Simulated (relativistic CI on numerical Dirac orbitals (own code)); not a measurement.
# Radial parameters of Ac⁷²⁺

Calculated at this level of theory: Dirac-Coulomb-Breit CI, KLI orbitals optimised for each configuration, a model potential for QED, unscaled Slater integrals (own radial code, finite nucleus).

Slater integrals F^k, G^k are unscaled and averaged over j, outside the closed core [Ne]; ζ comes from projecting the Hamiltonian with its Breit term on Σ l·s of the shell.

- 3s²3p⁵: ζ(3p) = 4.6446e+06 cm⁻¹; <r>(3p) = 0.1453, <r^2>(3p) = 0.02459 (bohr units).
- 3s²3p⁴3d: F^2(3p,3p) = 663050, ζ(3p) = 4.6429e+06, F^2(3p,3d) = 673250, G^1(3p,3d) = 701230, G^3(3p,3d) = 471970, ζ(3d) = 599190 cm⁻¹; <r>(3p) = 0.1454, <r^2>(3p) = 0.02461, <r>(3d) = 0.1305, <r^2>(3d) = 0.01966 (bohr units).
- 3s3p⁵3d: G^1(3s,3p) = 854920, ζ(3p) = 4.6432e+06, G^2(3s,3d) = 557970, F^2(3p,3d) = 673070, G^1(3p,3d) = 701120, G^3(3p,3d) = 471860, ζ(3d) = 601320 cm⁻¹; <r>(3s) = 0.1454, <r^2>(3s) = 0.02429, <r>(3p) = 0.1454, <r^2>(3p) = 0.02462, <r>(3d) = 0.1305, <r^2>(3d) = 0.01967 (bohr units).

Averages of the first 10 configurations, taken without configuration mixing, which lowers the lowest level and can move excited configurations by several eV; other configurations of the list can lie among them:

| Configuration | Parity | States | Average energy above the lowest level (eV) |
| --- | --- | --- | --- |
| 3s²3p⁵ | odd | 6 | 296.7 |
| 3s²3p⁴3d | even | 150 | 1012.5 |
| 3s3p⁶ | even | 2 | 1163.1 |
| 3s3p⁵3d | odd | 120 | 1866.0 |
| 3s3p⁴3d² | even | 1350 | 2580.1 |
| 3p⁶3d | even | 10 | 2749.2 |
| 3s²3p³3d4p | even | 1200 | 5352.0 |
| 3s²3p⁴4s | even | 30 | 4301.0 |
| 3s3p⁴3d4s | even | 600 | 5859.3 |
| 3p⁶4s | even | 2 | 6046.1 |

The calculation behind this needed 2.3 s of wall time on one thread of Arm Neoverse N1. The host was shared with other jobs, which can slow a run.
